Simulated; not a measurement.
Charge is removed step by step from the 6s level of neutral americium, starting from [Rn] 5f7 7s2. All-electron calculation, scalar-relativistic Kohn-Sham, BLYP, spin-unpolarised, spherical densities, finite nucleus; Fermi nuclear charge, rms radius 5.9048 fm. Program: a radial shooting solver on a logarithmic mesh with Libxc functionals.

\begin{tabular}{lrrr}
removed (e) & E - E(0) (eV) & eigenvalue (eV) & E minus straight line (eV) \\ \hline
0 & 0.000 & -50.489 & 0.000 \\
0.25 & 12.915 & -53.002 & -1.007 \\
0.5 & 26.480 & -55.672 & -1.364 \\
0.75 & 40.728 & -58.466 & -1.038 \\
1 & 55.688 & -61.362 & 0.000 \\
\end{tabular}

Removing the whole electron costs 55.688 eV by Delta-SCF, against 50.489 eV from minus the eigenvalue at the starting occupation. Slater's transition state (half an electron removed) gives 55.672 eV. Integrating minus the eigenvalue over the occupation (Janak's theorem) gives 55.756 eV. In this scalar-relativistic scheme the density is built from large components alone, so the theorem holds only approximately. The mean slope of the eigenvalue, de/dn, is 10.9 eV per electron.

Run times: 5 timed runs behind this needed 0.22 to 0.34 s of wall time each (median 0.25 s), on one thread (processor not recorded).
